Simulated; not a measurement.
The numbers below are computed, except where a source is named.
Md, 101 electrons, occupied as [Rn] 5f13 7s2.

Code: a radial shooting solver on a logarithmic mesh with Libxc functionals. Model: Dirac Kohn-Sham, RPBE, spin-unpolarised, spherical densities, finite nucleus; open shells fill j = l - 1/2 first; Fermi nuclear charge, rms radius 5.89 fm (estimated from 0.836 A^(1/3) + 0.57 fm).

Energy parts (eV):
| part | energy |
|---|---|
| total | -974496.68 |
| kinetic | 1263323.21 |
| electron-nucleus | -2581038.47 |
| Hartree | 358809.08 |
| exchange-correlation | -15590.50 |

Orbitals (lengths in bohr, moments of r in powers of bohr):
\begin{tabular}{lrrr}
orbital & occ. & eigenvalue (eV) & <r^2> \\ \hline
1s1/2 & 2 & -145767.7 & 0.0001990 \\
2s1/2 & 2 & -28240.58 & 0.002882 \\
2p1/2 & 2 & -27365.59 & 0.001934 \\
2p3/2 & 4 & -21207.66 & 0.003089 \\
3s1/2 & 2 & -7331.553 & 0.01874 \\
3p1/2 & 2 & -6920.810 & 0.01663 \\
3p3/2 & 4 & -5467.669 & 0.02264 \\
3d3/2 & 4 & -4821.966 & 0.01678 \\
3d5/2 & 6 & -4544.961 & 0.01835 \\
4s1/2 & 2 & -1962.573 & 0.08528 \\
4p1/2 & 2 & -1769.950 & 0.08393 \\
4p3/2 & 4 & -1373.734 & 0.1094 \\
4d3/2 & 4 & -1070.084 & 0.1062 \\
4d5/2 & 6 & -1000.143 & 0.1139 \\
4f5/2 & 6 & -600.0118 & 0.1025 \\
4f7/2 & 8 & -580.4671 & 0.1060 \\
5s1/2 & 2 & -450.8421 & 0.3470 \\
5p1/2 & 2 & -370.5913 & 0.3686 \\
5p3/2 & 4 & -267.2531 & 0.4814 \\
5d3/2 & 4 & -149.8701 & 0.5796 \\
5d5/2 & 6 & -134.6467 & 0.6261 \\
5f5/2 & 6 & -6.3994 & 1.430 \\
5f7/2 & 7 & -4.2634 & 1.592 \\
6s1/2 & 2 & -61.2553 & 1.702 \\
6p1/2 & 2 & -37.3886 & 2.136 \\
6p3/2 & 4 & -21.8947 & 3.181 \\
6d3/2 & 0 & -0.5836 & 22.94 \\
7s1/2 & 2 & -4.0032 & 16.96 \\
7p1/2 & 0 & -1.2712 & 36.03 \\
\end{tabular}

The highest occupied level is 7s1/2 at -4.003 eV. The density falls to 0.001 e/bohr^3 at r = 4.99 bohr. For comparison, the ionisation energy in NIST's Atomic Spectra Database is 6.6 eV (semi-empirical). In exact Kohn-Sham theory the highest level is minus the ionisation energy, but local and semilocal functionals leave it too shallow, through self-interaction and a potential that decays too fast; potentials with the right tail come closer. The electron density at the nucleus is 1.329e+07 e/bohr^3.

Beside tabulated values, note that spin-unpolarised runs miss the spin-polarisation part of the exchange energy of open shells.

Run time: the run behind this took 0.21 s on one thread (processor not recorded).
